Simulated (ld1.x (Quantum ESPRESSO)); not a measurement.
**Am: PAW pseudisation with PBEsol, scalar-relativistic reference atom.**

```json
{
  "Element": "americium",
  "Generator": "ld1.x (Quantum ESPRESSO) 7.5",
  "Type": "PAW",
  "Functional": "PBEsol",
  "Relativity": "scalar-relativistic",
  "Frozen core": "[Xe] 4f14 5d10",
  "Valence charge": "17",
  "Reference configuration": "5f6 6s2 6p6 6d1 7s2 7p0",
  "Partial waves": "6s (bound): rcut 1.75, rcutus 2.00 bohr; 7s (bound): rcut 1.75, rcutus 2.00 bohr; 6p (bound): rcut 2.80, rcutus 3.05 bohr; 7p (bound, empty): rcut 2.80, rcutus 3.05 bohr; 6d (bound): rcut 2.70, rcutus 3.25 bohr; 6d channel at 0.15 Ry: rcut 2.70, rcutus 3.25 bohr; 5f (bound): rcut 1.35, rcutus 1.85 bohr; 5f channel at 0.35 Ry: rcut 1.35, rcutus 1.85 bohr",
  "Local potential": "all-electron potential smoothed inside 1.65 bohr (lloc = -1)",
  "Core correction": "Bessel-smoothed model core, default radius (core density twice the valence density)",
  "Augmentation charge": "PSQ, inside the norm-conserving radii"
}
```

All-electron outer shells of the reference configuration (PBEsol, scalar-relativistic, ld1.x):

```json
{"shell": "5p", "level (eV)": "-237.36", "outermost node (bohr)": "0.39", "outermost maximum (bohr)": "0.67"}
{"shell": "5d", "level (eV)": "-115.60", "outermost node (bohr)": "0.41", "outermost maximum (bohr)": "0.75"}
{"shell": "6s", "level (eV)": "-54.09", "outermost node (bohr)": "0.73", "outermost maximum (bohr)": "1.26"}
{"shell": "6p", "level (eV)": "-25.36", "outermost node (bohr)": "0.83", "outermost maximum (bohr)": "1.50"}
{"shell": "5f", "level (eV)": "-6.01", "outermost node (bohr)": "0.41", "outermost maximum (bohr)": "0.95"}
{"shell": "7s", "level (eV)": "-4.48", "outermost node (bohr)": "1.64", "outermost maximum (bohr)": "3.31"}
{"shell": "6d", "level (eV)": "-2.13", "outermost node (bohr)": "1.00", "outermost maximum (bohr)": "2.27"}
{"shell": "7p", "level (eV)": "-1.09", "outermost node (bohr)": "2.09", "outermost maximum (bohr)": "4.81"}
```

**Question.** Is a potential produced?

**Answer.** No. ld1.x (Quantum ESPRESSO) 7.5 stopped with "new_paw_hamiltonian: negative rho": the spherical valence density built from the smooth waves and the augmentation charge turned negative at some radius.

Timing: the calculation behind this lasted 0.24 s of wall time on one thread (processor not recorded).
